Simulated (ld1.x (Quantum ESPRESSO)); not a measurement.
## Pseudopotential generation for cadmium: ultrasoft, PBE, scalar-relativistic.

cadmium, ultrasoft, made with ld1.x (Quantum ESPRESSO) 7.5 (PBE, scalar-relativistic). Core [Ar] 3d10, reference 4s2 4p6 4d9 5s0 5p0 (charge +3). Waves: 4s (bound): rcut 1.15, rcutus 1.45 bohr; 5s (bound, empty): rcut 1.15, rcutus 1.45 bohr; 4p (bound): rcut 1.50, rcutus 1.60 bohr; 5p (bound, empty): rcut 1.50, rcutus 1.60 bohr; 4d (bound): rcut 1.05, rcutus 1.25 bohr; 4d channel at -2.75 Ry: rcut 1.05, rcutus 1.25 bohr. Local part: all-electron potential smoothed inside 0.95 bohr (lloc = -1). Core correction: a·sin(br)/r model core, default radius (core density twice the valence density). Augmentation charge: built from norm-conserving waves at rcut, not smoothed further.

Calculated quality:

```
Configuration tests                       : test run stopped at test 1 of 7 (negative rho)
Lowest eigenvalue of the overlap operator : -0.37 (p channel); it is negative, so in a basis up to 400 Ry S is not positive definite and the file is unfit for use
```

The ghost test of this file was not conclusive. Its overlap operator is not positive definite in a basis up to 400 Ry (lowest eigenvalue s -0.04, p -0.37), so the file is unfit for use: the generalised eigenproblem breaks down once the basis is large enough, and its test numbers describe a broken file.

Generation and tests took about 0.81 s on one core of a shared server CPU.
